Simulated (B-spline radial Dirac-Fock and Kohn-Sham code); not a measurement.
# K-line shifts caused by a second vacancy in Es⁴⁺

System: the Es⁴⁺ ion in the configuration [Rn] 5f9, inside a Watson sphere of charge -4 and radius 1.6 Å (a model of the Madelung potential; inside it an electron's potential energy is raised by 36.0 eV).

Input file task.json (cfg lists n, l and occupation; rrms is the nuclear radius in fm):

```json
{"items": [{
  "Z": 99,
  "q": 4,
  "cfg": [[1, 0, 2], [2, 0, 2], [2, 1, 6], [3, 0, 2], [3, 1, 6], [3, 2, 10], [4, 0, 2], [4, 1, 6], [4, 2, 10], [4, 3, 14], [5, 0, 2], [5, 1, 6], [5, 2, 10], [5, 3, 9], [6, 0, 2], [6, 1, 6]],
  "A": 252,
  "rrms": 5.8505,
  "watson": [-4, 1.6],
  "do": ["binding", "quiet", "double"]
}]}
```

Run with: `python xray_run.py task.json out`

The computed values come from a radial atomic solver: ΔSCF Dirac-Fock with Breit, self-energy and vacuum polarisation, finite nucleus, configuration average. Each two-hole energy is an average over J within one jj subconfiguration, not an observable level; in light atoms, where LS coupling holds, the j-resolved values are not observed lines, and for a K spectator the Kα1 hypersatellite is nearly forbidden. Correlation energy is missing from these numbers.

Lines without a spectator: Kα2 (K-L2) 112527.7 eV, Kα1 (K-L3) 118009.0 eV, Kβ3 (K-M2) 131824.6 eV, Kβ1 (K-M3) 133121.9 eV. Shifts in eV with one spectator hole (a dash: not computed, or left out as unreliable):

| spectator hole | Kα2 | Kα1 | Kβ3 | Kβ1 |
| --- | --- | --- | --- | --- |
| K (1s) | +1607.4 | +1849.3 | +2119.8 | +2178.5 |
| L2 (2p1/2) | +237.9 | +358.1 | – | +591.8 |
| L3 (2p3/2) | +116.2 | +150.9 | +334.1 | – |
| M2 (3p1/2) | – | +63.6 | +102.4 | +123.6 |
| M3 (3p3/2) | +20.64 | – | +64.9 | +70.0 |
| M4 (3d3/2) | +5.39 | +3.94 | – | – |
| M5 (3d5/2) | -1.15 | +5.37 | – | – |
